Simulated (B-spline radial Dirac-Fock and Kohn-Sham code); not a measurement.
Diagram lines of Es⁴¹⁺

System: einsteinium as Es⁴¹⁺ in the configuration [Kr] 4d10 4f12.

These are calculated numbers from a radial finite-basis atomic code; the model is relaxed Dirac-Fock hole states (ΔSCF) with Breit and QED corrections and a finite nucleus. A line energy is the difference of two single-hole energies; the list is a selection of electric-dipole transitions between resolved j subshells. Correlation energy is missing from these numbers.

| line | energy (keV) | wavelength (Å) |
| --- | --- | --- |
| K-N3 | 137.224 | 0.090352 |
| K-N2 | 136.850 | 0.090598 |
| K-M3 | 133.196 | 0.093084 |
| K-M2 | 131.889 | 0.094006 |
| K-L3 | 118.037 | 0.10504 |
| K-L2 | 112.549 | 0.11016 |
| L1-N3 | 25.597 | 0.48437 |
| L1-N2 | 25.224 | 0.49154 |
| L2-N4 | 24.978 | 0.49638 |
| L2-N1 | 24.108 | 0.51429 |
| L1-M3 | 21.569 | 0.57481 |
| L2-M4 | 21.287 | 0.58243 |
